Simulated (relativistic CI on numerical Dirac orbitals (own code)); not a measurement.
# Electric-dipole transitions in Fm⁵³⁺

Method of calculation: Dirac-Coulomb-Breit CI, orbitals from a KLI potential per configuration, a model potential for QED, unscaled Slater integrals (own radial code, finite nucleus).

CI space (outside the closed core [Ar] 3d10): 4s2 4p6 4d10 4f, 4s2 4p6 4d9 4f2, 4s2 4p5 4d10 4f2, 4s2 4p6 4d10 5s, 4s2 4p6 4d10 5p, 4s 4p6 4d10 4f2, 4s2 4p6 4d9 4f 5s, 4s2 4p6 4d10 5d, 4s2 4p6 4d9 4f 5p, 4s2 4p6 4d10 5f, 4s2 4p6 4d10 5g, 4s2 4p5 4d10 4f 5s, 4s2 4p6 4d10 6s, 4s2 4p6 4d10 6p, 4s2 4p6 4d9 4f 5f, 4s2 4p6 4d10 6d, 4s2 4p6 4d10 6f, 4s 4p6 4d10 5s2, 4s2 4p6 4d10 7s, 4s2 4p6 4d10 7p, 4s 4p6 4d10 4f 5p, 4s 4p6 4d10 5p2, 4s2 4p6 4d10 8s, 4p6 4d10 4f3, 4p6 4d9 4f4, 4p5 4d10 4f4, 4p6 4d9 4f3 5s. Double excitations out of closed p, d and f shells are left out; levels of such configurations are missing from the list, as are those of other unlisted configurations, and high levels can miss mixing partners. These lack a partner that the ground configuration has and come out too high: 4s2 4p6 4d9 4f 5p, 4s2 4p5 4d10 4f 5s, 4s2 4p6 4d9 4f 5f.

| λ vac (Å) | Lower | Upper | A (s⁻¹) | gf | Branching (%) |
| --- | --- | --- | --- | --- | --- |
| 9.2654 | 4s2 4p6 4d10 4f 2F°_5/2 [1] | 4s2 4p6 4d10 5g 2G_7/2 [346] | 6.83e+13 | 7.03e+00 | 96.1 |
| 9.3442 | 4s2 4p6 4d10 4f 2F°_7/2 [2] | 4s2 4p5 4d10 4f 5s 2F_7/2 [354] | 1.33e+13 | 1.39e+00 | 76.9 |
| 9.3621 | 4s2 4p6 4d10 4f 2F°_5/2 [1] | 4s2 4p5 4d10 4f 5s 2F_5/2 [342] | 1.46e+13 | 1.15e+00 | 78.4 |
| 9.3991 | 4s2 4p6 4d10 4f 2F°_5/2 [1] | 4s2 4p5 4d10 4f 5s 2G_7/2 [339] | 8.75e+12 | 9.27e-01 | 69.3 |
| 9.4044 | 4s2 4p6 4d10 4f 2F°_7/2 [2] | 4s2 4p5 4d10 4f 5s 2G_9/2 [349] | 6.06e+13 | 8.04e+00 | 95.9 |
| 9.4266 | 4s2 4p6 4d10 4f 2F°_7/2 [2] | 4s2 4p6 4d10 5g 2G_9/2 [348] | 1.68e+13 | 2.24e+00 | 91.1 |
| 10.319 | 4s2 4p6 4d10 4f 2F°_5/2 [1] | 4s2 4p6 4d9 4f 5p 2F_5/2 [268] | 1.00e+13 | 9.57e-01 | 88.4 |
| 10.320 | 4s2 4p6 4d10 4f 2F°_7/2 [2] | 4s2 4p6 4d9 4f 5p 2F_7/2 [293] | 7.65e+12 | 9.78e-01 | 85.3 |
| 10.352 | 4s2 4p6 4d10 4f 2F°_5/2 [1] | 4s2 4p6 4d9 4f 5p 2G_7/2 [263] | 9.44e+12 | 1.21e+00 | 87.8 |
| 10.368 | 4s2 4p6 4d10 4f 2F°_7/2 [2] | 4s2 4p6 4d9 4f 5p 2G_9/2 [289] | 9.26e+12 | 1.49e+00 | 87.7 |
| 11.161 | 4s2 4p6 4d10 4f 2F°_7/2 [2] | 4s2 4p6 4d9 4f 5p 2F_7/2 [235] | 9.53e+12 | 1.42e+00 | 99.0 |
| 11.229 | 4s2 4p6 4d10 4f 2F°_7/2 [2] | 4s2 4p6 4d9 4f 5p 2G_9/2 [231] | 5.66e+12 | 1.07e+00 | 99.0 |
| 11.243 | 4s2 4p6 4d10 4f 2F°_5/2 [1] | 4s2 4p6 4d9 4f 5p 2G_7/2 [223] | 7.12e+12 | 1.08e+00 | 99.0 |
| 26.224 | 4s2 4p6 4d10 4f 2F°_5/2 [1] | 4s2 4p6 4d9 4f2 2F_5/2 [102] | 1.28e+13 | 7.92e+00 | 100.0 |
| 26.265 | 4s2 4p6 4d10 4f 2F°_5/2 [1] | 4s2 4p6 4d9 4f2 2D_3/2 [101] | 2.07e+12 | 8.58e-01 | 100.0 |
| 26.388 | 4s2 4p6 4d10 4f 2F°_7/2 [2] | 4s2 4p6 4d9 4f2 2D_5/2 [109] | 1.15e+13 | 7.23e+00 | 100.0 |
| 26.453 | 4s2 4p6 4d10 4f 2F°_5/2 [1] | 4s2 4p6 4d9 4f2 2D_3/2 [97] | 9.14e+12 | 3.84e+00 | 100.0 |
| 26.466 | 4s2 4p6 4d10 4f 2F°_7/2 [2] | 4s2 4p6 4d9 4f2 2F_7/2 [108] | 1.22e+13 | 1.02e+01 | 99.7 |
| 27.006 | 4s2 4p6 4d10 4f 2F°_7/2 [2] | 4s2 4p6 4d9 4f2 2G_9/2 [106] | 7.97e+12 | 8.72e+00 | 100.0 |
| 27.674 | 4s2 4p6 4d10 4f 2F°_5/2 [1] | 4s2 4p6 4d9 4f2 2G_7/2 [85] | 6.04e+12 | 5.54e+00 | 100.0 |
| 31.858 | 4s2 4p6 4d9 4f2 2L_17/2 [23] | 4s2 4p5 4d10 4f2 2K°_15/2 [128] | 2.28e+12 | 5.55e+00 | 73.0 |
| 31.905 | 4s2 4p6 4d9 4f2 2K_13/2 [6] | 4s2 4p5 4d10 4f2 2I°_11/2 [114] | 2.36e+12 | 4.31e+00 | 74.6 |
| 31.936 | 4s2 4p6 4d9 4f2 4K_15/2 [16] | 4s2 4p5 4d10 4f2 4I°_13/2 [122] | 2.30e+12 | 4.93e+00 | 73.4 |
| 32.015 | 4s2 4p6 4d9 4f2 4I_11/2 [9] | 4s2 4p5 4d10 4f2 4H°_9/2 [116] | 1.71e+12 | 2.63e+00 | 54.1 |
| 32.026 | 4s2 4p6 4d9 4f2 4H_13/2 [21] | 4s2 4p5 4d10 4f2 4G°_11/2 [125] | 2.10e+12 | 3.87e+00 | 66.9 |
| 32.108 | 4s2 4p6 4d9 4f2 2H_9/2 [13] | 4s2 4p5 4d10 4f2 2G°_7/2 [119] | 2.12e+12 | 2.63e+00 | 66.9 |
| 32.277 | 4s2 4p6 4d9 4f2 4H_9/2 [7] | 4s2 4p5 4d10 4f2 4G°_7/2 [113] | 1.26e+12 | 1.57e+00 | 40.3 |
| 32.281 | 4s2 4p6 4d10 4f 2F°_5/2 [1] | 4s2 4p6 4d9 4f2 2G_7/2 [51] | 1.30e+12 | 1.62e+00 | 99.6 |
| 32.778 | 4s2 4p6 4d10 4f 2F°_7/2 [2] | 4s2 4p6 4d9 4f2 4F_7/2 [62] | 8.89e+11 | 1.15e+00 | 97.5 |
| 32.988 | 4s2 4p6 4d10 4f 2F°_7/2 [2] | 4s2 4p6 4d9 4f2 2H_9/2 [60] | 5.89e+11 | 9.62e-01 | 100.0 |

Terms are leading LS components. Brackets give the number of a level in order of energy, since labels repeat. The list gives strong lines, with weight on those to low levels, without lines whose two gauges differ by over a factor of 2.5, among the lowest 400 of 3043 levels, so that lines to higher ones, which can be the strongest, are missing. Levels whose partners in the same complex of configurations lie outside the list can be far off, and so can their lines. Rates are taken at the computed energies, electric ones in the length gauge.

At this charge energies of transitions that change n are usually good to better than 1 %, and those within a shell (Δn = 0) to a few per cent.

LS names give the leading component of a level, which can be under half, so a name can repeat, a term be missing and a line seem to break the LS rules.

The calculation behind this took 4.5 s of wall time on one thread of Intel Xeon Platinum 8375C (Ice Lake). The host was shared with other jobs.
